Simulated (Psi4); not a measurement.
H₄Cl₂Ga₂, singlet, geometry from GFN2-xTB (such geometries of metal compounds can be far from the true shape).

Input for Psi4:
```
memory 2 GB

molecule {
0 1
  Ga    1.62823657   -0.00036329   -0.00619101
  Ga   -1.62823657    0.00036329    0.00619101
  Cl    0.00032830    1.60113949   -0.00761274
  H     2.36593194    0.00596088    1.35574437
  H     2.35555095   -0.00701433   -1.37369677
  Cl   -0.00032830   -1.60113949    0.00761274
  H    -2.35555095    0.00701433    1.37369677
  H    -2.36593194   -0.00596088   -1.35574437
}

set basis sto-3g

energy('mn15')
print_variables()
```

Question: Predict the nuclear repulsion energy from Psi4 with MN15/STO-3G.

Answer: 773.8936 Eh

Question: What total energy does MN15/STO-3G give?

Answer: -4710.8907 Eh

Question: Give the number of basis functions at the level MN15/STO-3G.

Answer: 58

Question: Estimate the dipole moment that MN15/STO-3G returns for this input.

Answer: 0.00 D
